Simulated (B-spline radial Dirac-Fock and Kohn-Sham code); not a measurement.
Calculated with a B-spline atomic structure program, using Dirac-Fock ΔSCF + Breit + QED. The model has no electron correlation.

Question: Identify the element and charge state from the binding energies below (tabulated ground configuration; the least bound level is included).

```
level  binding energy (eV)
   2s              20977.9
2p1/2              20311.6
2p3/2              17858.3
   3s               7818.2
3p1/2               7534.7
3p3/2               6926.6
   3d               6456.4
```

Answer: Po⁶⁰⁺: Z = 84 with 24 electrons, [Ar] 3d6.

Question: Identify the element and charge state from the binding energies below (tabulated ground configuration; the least bound level is included).

```csv
level,binding energy (eV)
2p1/2,24693.8
2p3/2,20893.7
3p1/2,8725.8
3p3/2,7801.8
3d3/2,7273.0
3d5/2,7085.2
4p,4088.0
```

Answer: U⁶¹⁺: Z = 92 with 31 electrons, [Ar] 3d10 4s2 4p1.

Question: An atom or ion in its tabulated ground configuration has these computed binding energies (the last is its least bound level). Which is it?

```csv
level,binding energy (eV)
3s,6996.0
3p1/2,6598.2
4s,2323.7
4d3/2,1552.5
4d5/2,1497.9
5p1/2,891.7
5d,680.8
```

Answer: Cm²⁵⁺: Z = 96 with 71 electrons, [Xe] 4f14 5d3.
